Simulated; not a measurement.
Someone proposes this structure and relaxes it. B2H2, start arrangement: linear.

```xyz
4

B      0.0000     0.0000    -0.8400
B      0.0000     0.0000     0.8400
H      0.0000     0.0000    -1.9900
H      0.0000     0.0000     1.9900
```
Charge 0, spin multiplicity 1.

**Question.** Does this structure survive relaxation with frozen-core CCSD(T)/def2-TZVP, restricted as run, and what comes out?

**Answer.** After 4 energy evaluations the energy has fallen by 0.308 eV and the network of the start is kept, and the end is a linear chain H–B–B–H, SMILES B=B. The end point (D∞h): minimum.

Final geometry:
```xyz
4

B      0.0000     0.0000    -0.7665
B      0.0000     0.0000     0.7665
H      0.0000     0.0000    -1.9433
H      0.0000     0.0000     1.9433
```

This linear structure has bending modes that are not degenerate, as happens for one component of a Π or Δ state; one real determinant describes such a state only in part, and the triplet of the same configuration is expected lower. The log notes that the restricted HF determinant, a minimum among restricted ones, is lowered by spin polarisation, as is common in HF with low-lying triplets, stretched bonds or diradicals. The multiplicity was held at 1; other spin states were not compared, and one may lie lower. Bonds are judged by distance (1.2 times the sum of covalent radii, 1.32 for bridging hydrogen, 1.5 where pieces are held stiffly; atoms across a flat four-ring of two O, N, S or halogen bridges, and doubly bridged s-block atoms, are not joined).
